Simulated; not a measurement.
Species: Og0.125+. Configuration: [Rn] 5f14 6d10 7s(up 1, down 0.875) 7p6 (fractional occupations, a model configuration). All-electron calculation, scalar-relativistic Kohn-Sham, PBE, spin-polarised, spherical densities, point nucleus. Program: a radial shooting solver on a logarithmic mesh with Libxc functionals.

Unscreened Slater integrals over Kohn-Sham orbitals (cm^-1). They are taken over the spin-up orbitals.

F0(7p,7p): 74260
F2(7p,7p): 40284
F0(7p,7s): 86325
G1(7p,7s): 39287
F0(7p,6d): 91004
F2(7p,6d): 31153
G1(7p,6d): 11850
G3(7p,6d): 10020
F0(7s,7s): 111740
F0(7s,6d): 125470
G2(7s,6d): 42212
F0(6d,6d): 152070
F2(6d,6d): 82211
F4(6d,6d): 56034

Run time: the run behind this took 0.54 s of wall time on one thread (processor not recorded).
